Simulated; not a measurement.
**Match the barriers**

Saddle point of C$_{5}$H$_{11}$B, closed shell (C₃H₉B ([CH3][B]([CH3])[CH3]) + C₂H₂ (C#C) → C₅H₁₁B ([CH3][CH][CH][B]([CH3])[CH3]); bonds formed: B1–C5, C2–C6; bonds broken: B1–C2), PBE0-D4/def2-TZVP structure:

B1  (-0.195, 0.121, -0.144)
C2  (1.054, -0.773, 0.752)
C3  (0.239, -0.021, -1.686)
C4  (-1.580, -0.543, 0.328)
C5  (-0.151, 1.711, 0.307)
C6  (0.765, 1.230, 1.009)
H7  (2.104, -0.592, 0.518)
H8  (0.925, -0.930, 1.823)
H9  (0.767, -1.702, 0.252)
H10  (0.254, -1.074, -1.991)
H11  (-0.471, 0.491, -2.343)
H12  (1.230, 0.393, -1.895)
H13  (-1.608, -1.609, 0.073)
H14  (-2.433, -0.072, -0.172)
H15  (-1.752, -0.462, 1.406)
H16  (-0.707, 2.587, 0.032)
H17  (1.559, 1.244, 1.730)
(Å)

Computed with an electronic-structure code (basis: def2-TZVPP, with def2-QZVPP for the basis limit); correlated methods freeze the cores. Extrapolation: Hartree–Fock as exp(−7.88 √X), correlation as X^−2.97. Four methods, as single points on the PBE0-D4 structures, gave these electronic barriers from the start structure: 17.35, 24.28, 30.05, 45.96 kcal/mol.

Problem. The methods were, in alphabetical order, BHLYP-D4, BLYP-D4, HF, PBE0-D4. Which gave which? (A judgement: the text doesn't fix the answer.)

Solution. Computed: PBE0-D4 17.35; BLYP-D4 24.28; BHLYP-D4 30.05; HF 45.96 kcal/mol. For comparison, CCSD(T) at an estimated basis limit (MP2 extrapolated from triple and quadruple zeta, plus CCSD(T) − MP2 in triple zeta) gives 25.12 kcal/mol.

No T1 diagnostic of these runs exceeds 0.014. The start structure is not quite a true minimum (one mode of 61i cm⁻¹).

Labels in which every atom is bracketed show which atoms are joined, not bond orders.

For scale, one of the runs: CCSD(T)/def2-TZVPP, 340 basis functions, launched by `dft run in.yaml --threads 4 --pin off --events-out ev --progress --plain --max-ram 46080MiB --backend cuda --devices 0, --max-vram 37GiB`. Hardware: 4 CPU threads of an AMD EPYC 7R13 and a share of one NVIDIA H100, shared host. Wall time 5.5 s; peak host memory 0.85 GiB.
